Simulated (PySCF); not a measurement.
# Dipole response of At⁺ (astatine, charge +1)

[Xe] 4f14 5d10 6s2 6p4, high-spin 3P determinant. Computed with PySCF 2.14 in aug-cc-pV5Z-PP with ECP60MDF (8s8p6d4f3g2h, 139 functions), with scalar relativity through the core potential. Coupled (time-dependent) response in atomic units; α is the mean over directions.

```csv
method,mean α (bohr³),"α xx, yy, zz",C₆ (like pair),S(−4)
wB97M-V,23.88,"22.96, 25.72, 22.96",234.8,104.7
```

S(−4) is the Cauchy moment in α(ω) = α(0) + S(−4) ω² + …

Spin-orbit coupling is absent.

α(iu) at wB97M-V:

| u (hartree) | α(iu) (bohr³) |
| --- | --- |
| 0 | 23.88 |
| 0.0500 | 23.62 |
| 0.100 | 22.89 |
| 0.200 | 20.45 |
| 0.300 | 17.53 |
| 0.500 | 12.46 |
| 0.750 | 8.407 |
| 1.00 | 6.062 |
| 1.50 | 3.688 |
| 2.00 | 2.554 |
| 3.00 | 1.480 |
| 5.00 | 0.6873 |

A single London oscillator, α(iu) = α/(1 + u²/ω²), gives C₆ = (3/4) ω α². Matching the computed C₆ needs ω = 4 × 234.8 / (3 × 23.88²) = 0.549 hartree.

For an ion, C₆ is the dispersion term alone; charge-induced terms of lower order in 1/R come first.

The components differ because the open shell of this determinant is not spherical; for a pure term their mean is the scalar polarisability.

Energies and moments cover only the electrons outside the core potential. Spin-orbit coupling is strong in this species (close to jj coupling), so the high-spin LS determinant is a model state, not a physical level.

Timing: the PySCF run behind this took 3.4 min on 2 threads of Arm Neoverse V1. The host was shared, so the time is rough. Work shared with other runs, such as the integrals, isn't counted.
